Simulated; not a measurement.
# Relative stability

The two ends of one reaction step of C$_{4}$H$_{13}$AlO, closed shell (PBE0-D4/def2-TZVP).

A:

Al1  (0.100, 0.653, 0.045)
C2  (1.902, 1.261, 0.586)
C3  (-0.572, 1.125, -1.748)
C4  (-1.244, 0.461, 1.485)
H5  (1.323, -1.535, 0.352)
O6  (0.620, -1.274, -0.251)
C7  (-0.366, -2.304, -0.364)
H8  (2.276, 0.765, 1.490)
H9  (2.652, 1.124, -0.200)
H10  (1.892, 2.332, 0.818)
H11  (-1.461, 0.554, -2.041)
H12  (0.182, 0.981, -2.529)
H13  (-0.866, 2.181, -1.786)
H14  (-2.155, -0.059, 1.165)
H15  (-1.566, 1.448, 1.838)
H16  (-0.859, -0.065, 2.366)
H17  (-1.094, -1.953, -1.092)
H18  (-0.863, -2.474, 0.593)
H19  (0.098, -3.221, -0.727)
(Å)

B:

```xyz
19
angstrom
Al -0.7202 0.1507 -0.4038
C 2.1914 0.7926 0.5189
C -0.4940 1.4340 -1.8484
C -1.5393 0.5445 1.3264
H 1.9505 -0.1460 0.0151
O -0.3003 -1.4565 -0.7648
C -0.3414 -2.6406 -0.0312
H 3.0492 0.6277 1.1703
H 2.4310 1.5537 -0.2219
H 1.3551 1.1315 1.1350
H -1.4360 1.5847 -2.3869
H 0.2440 1.0916 -2.5780
H -0.1818 2.4152 -1.4792
H -2.6102 0.3126 1.3090
H -1.4485 1.6012 1.5936
H -1.1030 -0.0453 2.1380
H -0.8988 -3.4084 -0.5796
H -0.8195 -2.5184 0.9504
H 0.6718 -3.0249 0.1374
```

Program: an electronic-structure code. Basis: def2-TZVPP. Cores are frozen in the correlated methods. B3LYP uses VWN-RPA correlation.

(1) Which structure is lower at CCSD(T), and by how much? (Judge from chemistry; the value comes from the calculation.)

The T1 diagnostic stays at or below 0.011.

## Answers

(1) Computed: B, by 71.4 kJ/mol (electronic energy, against the other). By their contacts, A is C₄H₁₃AlO ([CH3][OH][Al]([CH3])([CH3])[CH3]) and B is a complex of C₃H₉AlO ([CH3][O][Al]([CH3])[CH3]) + CH₄.

All methods give the same order:

| method | E(B) − E(A) (kJ/mol) |
| --- | --- |
| SPW92 | -61.7 |
| PBE-D4 | -74.3 |
| BLYP-D4 | -85.5 |
| r2SCAN-D4 | -74.7 |
| B97M-V | -79.1 |
| PBE0-D4 | -70.0 |
| B3LYP-D4 | -81.4 |
| r2SCAN0-D4 | -71.5 |
| BHLYP-D4 | -78.2 |
| CAM-B3LYP-D4 | -78.5 |
| wB97X-V | -73.0 |
| wB97M-V | -71.9 |
| B2PLYP | -81.6 |
| PBE-QIDH | -69.9 |
| RPA on PBE | -71.6 |
| HF | -86.4 |
| MP2 | -73.7 |
| CCSD | -72.9 |
| CCSD(T) | -71.4 |

Labels in which every atom is bracketed show which atoms are joined, not bond orders.

For scale, one of the runs: CCSD(T)/def2-TZVPP, 379 basis functions, launched by `dft run in.yaml --threads 4 --pin off --events-out ev --progress --plain --max-ram 46080MiB --backend cuda --devices 0, --max-vram 37GiB`. The run took 9.5 s on 4 CPU threads of an AMD EPYC 7R13 and a share of one NVIDIA H100 (shared host), with 0.9 GiB of host memory at its peak.
